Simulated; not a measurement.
Species: Sg IV. Configuration: [Hg] 5f14 6p5 6d3 7s1 (not the ground configuration). All-electron calculation, non-relativistic Kohn-Sham, exchange-only B88, spin-polarised, spherical densities, point nucleus; open shells are filled with parallel spins first (spin-orbit coupling, left out, can overturn this in heavy ions); relativity is left out, which matters for an element this heavy. Program: a radial shooting solver on a logarithmic mesh with Libxc functionals.

Local quantities along the radius. ELF = 1/(1 + alpha^2) is the electron localisation function; alpha = (tau - tau_W)/tau_unif compares the Pauli kinetic energy density with that of the uniform gas (summed over spins); 4 pi r^2 rho is in e/bohr; s = |grad rho|/(2 (3 pi^2)^(1/3) rho^(4/3)) is the reduced gradient; -r V(r) is the screened charge that the Kohn-Sham potential of spin up presents (atomic units).

r (bohr)	ELF	alpha	4 pi r^2 rho	s	-r V(r)
0.0004755	0.999	0.02375	2.219	0.3721	105.7
0.0006496	0.999	0.02496	3.991	0.3767	105.6
0.0008874	0.999	0.02670	7.082	0.3830	105.4
0.001212	0.999	0.02930	12.34	0.3918	105.2
0.00167	0.999	0.03339	21.24	0.4043	104.8
0.002281	0.998	0.03978	34.83	0.4216	104.4
0.003116	0.997	0.05056	54.50	0.4459	103.8
0.004257	0.995	0.07017	80.01	0.4802	103.0
0.005816	0.988	0.1095	107.9	0.5283	101.9
0.007945	0.962	0.1978	130.4	0.5921	100.5
0.01085	0.852	0.4167	138.5	0.6588	98.64
0.01495	0.536	0.9312	132.4	0.6563	96.16
0.02042	0.337	1.401	132.0	0.4632	93.05
0.0279	0.488	1.024	159.4	0.2718	89.20
0.03811	0.693	0.6657	196.8	0.3087	84.44
0.05207	0.599	0.8190	195.8	0.4108	78.65
0.07113	0.392	1.244	177.5	0.3201	71.81
0.09718	0.580	0.8506	199.0	0.2255	64.10
0.1338	0.595	0.8256	185.0	0.3731	55.34
0.1828	0.362	1.326	145.7	0.2577	46.29
0.2498	0.675	0.6947	159.1	0.2407	37.39
0.3412	0.530	0.9417	99.11	0.5427	29.05
0.4662	0.321	1.455	59.50	0.2105	21.57
0.6369	0.708	0.6427	63.42	0.3104	15.20
0.8701	0.464	1.074	34.48	0.5576	10.26
1.198	0.425	1.163	16.61	0.5422	7.100
1.637	0.562	0.8820	8.221	0.7695	5.313
2.236	0.355	1.349	2.829	1.161	4.319
3.055	0.350	1.363	0.8795	1.618	3.828
4.174	0.421	1.174	0.1823	3.494	3.504
5.702	0.208	1.953	0.01274	11.55	3.297
7.79	0.013	8.725	0.0001796	63.13	3.167

On this mesh the ELF has minima near r = 0.020, 0.071, 0.18, 0.40, 1.0, 2.6 bohr, which separate the shells, and maxima near 0.038 (0.69), 0.11 (0.66), 0.29 (0.71), 0.64 (0.71), 1.6 (0.56), 4.2 (0.42).

Cost: the calculation behind this took 0.39 s of wall time on one thread of Arm Neoverse N1. The host was shared with other jobs.
